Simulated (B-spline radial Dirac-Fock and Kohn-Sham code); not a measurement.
# Photoelectron lines of Es³⁺ at 5190 eV

System: the Es³⁺ ion in the configuration 1s2 2s2 2p6 3s2 3p6 3d10 4s2 4p6 4d10 4f14 5s2 5p6 5d10 5f10 6s2 6p6.

Input of the calculation (task.json; shells as n, l, electrons):

```json
{"items": [{
  "Z": 99,
  "q": 3,
  "cfg": [[1, 0, 2], [2, 0, 2], [2, 1, 6], [3, 0, 2], [3, 1, 6], [3, 2, 10], [4, 0, 2], [4, 1, 6], [4, 2, 10], [4, 3, 14], [5, 0, 2], [5, 1, 6], [5, 2, 10], [5, 3, 10], [6, 0, 2], [6, 1, 6]],
  "A": 252,
  "rrms": 5.8505,
  "do": ["binding", "quiet", "photo", "scan"],
  "hv": [60, 74.4, 100, 300, 400, 477.0, 1160.0, 1470.0, 2000, 5190.0, 9560.0, 53000.0, 59318.2, 100000, 167000.0, 200000]
}]}
```

Command: `python xray_run.py task.json out`

Level of theory: Dirac-Hartree-Slater photoionisation with all multipoles and Dirac-Fock thresholds; a B-spline atomic structure program. The asymmetry parameter β is from the dipole term alone. Kinetic energies are from the vacuum level. Open shells are spread statistically over j, without multiplet splitting.

The last column is dσ/dΩ = σ/(4π) · [1 − (β/2) P₂(cos θ)] at θ = 90° from the beam of unpolarised light.

| subshell | electrons | binding (eV) | kinetic (eV) | σ (kb) | β | dσ/dΩ (kb/sr) |
| --- | --- | --- | --- | --- | --- | --- |
| 3d3/2 | 4 | 4656.7 | 533.3 | 105 | 0.54 | 9.48 |
| 3d5/2 | 6 | 4408.3 | 781.7 | 141 | 0.86 | 13.7 |
| 4s | 2 | 1926.3 | 3263.7 | 5.38 | 1.63 | 0.603 |
| 4p1/2 | 2 | 1731.1 | 3458.9 | 6.85 | 1.62 | 0.765 |
| 4p3/2 | 4 | 1377.6 | 3812.4 | 17.6 | 1.58 | 1.96 |
| 4d3/2 | 4 | 1070.7 | 4119.3 | 18.9 | 1.36 | 2.02 |
| 4d5/2 | 6 | 1007.6 | 4182.4 | 25.4 | 1.37 | 2.72 |
| 4f5/2 | 6 | 601.8 | 4588.2 | 9.22 | 1.06 | 0.927 |
| 4f7/2 | 8 | 584.9 | 4605.1 | 11.3 | 1.02 | 1.12 |
| 5s | 2 | 476.3 | 4713.7 | 1.65 | 1.67 | 0.186 |
| 5p1/2 | 2 | 394.7 | 4795.3 | 1.96 | 1.71 | 0.222 |
| 5p3/2 | 4 | 305.6 | 4884.4 | 4.56 | 1.66 | 0.514 |
| 5d3/2 | 4 | 184.0 | 5006.0 | 3.93 | 1.43 | 0.425 |
| 5d5/2 | 6 | 170.6 | 5019.4 | 5.19 | 1.41 | 0.559 |
| 5f5/2 | 4.29 | 39.67 | 5150.3 | 0.811 | 1.07 | 0.0817 |
| 5f7/2 | 5.71 | 37.70 | 5152.3 | 0.967 | 1.03 | 0.0967 |
| 6s | 2 | 96.40 | 5093.6 | 0.351 | 1.68 | 0.0396 |
| 6p1/2 | 2 | 69.49 | 5120.5 | 0.357 | 1.72 | 0.0406 |
| 6p3/2 | 4 | 53.94 | 5136.1 | 0.738 | 1.68 | 0.0834 |

Branching ratios of the spin-orbit partners (statistical value in brackets): 3d 1.35 (1.50), 4p 2.57 (2.00), 4d 1.34 (1.50), 4f 1.22 (1.33), 5p 2.33 (2.00), 5d 1.32 (1.50), 5f 1.19 (1.33), 6p 2.07 (2.00).
